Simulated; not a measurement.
The gradient vanishes at this geometry of Au2H2, here in pieces AuH + AuH.

```xyz
4

Au     0.0000     0.0000    -1.6548
Au     0.0000     0.0000     1.6548
H      0.0000     0.0000    -3.2019
H      0.0000     0.0000     3.2019
```
Charge 0, spin multiplicity 1.

Question: Is this stationary point a minimum or a saddle point for PBE-D3(BJ)/def2-TZVP with def2 ECPs, restricted? Give the evidence from the Hessian.

Answer: Saddle of order 4, 494i, 494i, 242i, 242i cm⁻¹. Harmonic wavenumbers (cm⁻¹): 494i, 494i, 242i, 242i, 20, 2154, 2179. The lowest imaginary mode moves mainly H4, H3. Stepping along it and relaxing lowers the energy by 21.5 kcal/mol: the atoms rearrange to a network that is a trans-bent chain H–Au–Au–H, and the point group is then C2h (minimum). The finite-difference Hessian keeps the D3 coordination weights fixed. Another start of this set ends 4.89 kcal/mol lower than the final point (planar, 4 bonds (1 Au with 1 neighbour, 1 Au with 3 neighbours, 2 H with 2 neighbours); C2v). Spin–orbit coupling is left out, which matters for heavy atoms.
